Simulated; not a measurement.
Values are calculated unless marked as measured or tabulated.
Bk II, configuration [Hg] 5f9 6p4 7s1 6f2 (not the ground configuration). Code: a radial shooting solver on a logarithmic mesh with Libxc functionals. Model: Dirac Kohn-Sham, BLYP, spin-unpolarised, spherical densities, point nucleus; open shells are shared between the two j in proportion to 2j + 1.

Unscreened Slater integrals over Kohn-Sham orbitals (cm^-1). Large and small components are both included.

integral,value
"F0(6f7/2,6f7/2)",31244
"F2(6f7/2,6f7/2)",16469
"F4(6f7/2,6f7/2)",10796
"F6(6f7/2,6f7/2)",7916.2
"F0(6f7/2,6f5/2)",31424
"F2(6f7/2,6f5/2)",16545
"F4(6f7/2,6f5/2)",10838
"G2(6f7/2,6f5/2)",16542
"G4(6f7/2,6f5/2)",10837
"G6(6f7/2,6f5/2)",7943.7
"F0(6f7/2,7s1/2)",38788
"G3(6f7/2,7s1/2)",7751.8
"F0(6f7/2,5f7/2)",40964
"F2(6f7/2,5f7/2)",4198.3
"F4(6f7/2,5f7/2)",1426.6
"F6(6f7/2,5f7/2)",836.31
"G0(6f7/2,5f7/2)",1034.2
"G2(6f7/2,5f7/2)",1094.5
"G4(6f7/2,5f7/2)",830.42
"G6(6f7/2,5f7/2)",642.41
"F0(6f5/2,6f5/2)",31609
"F2(6f5/2,6f5/2)",16628
"F4(6f5/2,6f5/2)",10886
"F0(6f5/2,7s1/2)",39216
"G3(6f5/2,7s1/2)",8140.0
"F0(6f5/2,5f7/2)",41422
"F2(6f5/2,5f7/2)",4283.3
"F4(6f5/2,5f7/2)",1438.2
"G2(6f5/2,5f7/2)",1056.2
"G4(6f5/2,5f7/2)",807.31
"G6(6f5/2,5f7/2)",625.89
"F0(7s1/2,7s1/2)",63957
"F0(7s1/2,5f7/2)",80039
"G3(7s1/2,5f7/2)",5547.4
"F0(5f7/2,5f7/2)",168940
"F2(5f7/2,5f7/2)",83556
"F4(5f7/2,5f7/2)",54370
"F6(5f7/2,5f7/2)",39842

Time and hardware: the calculation behind this took 0.23 s of wall time on one thread (processor not recorded).
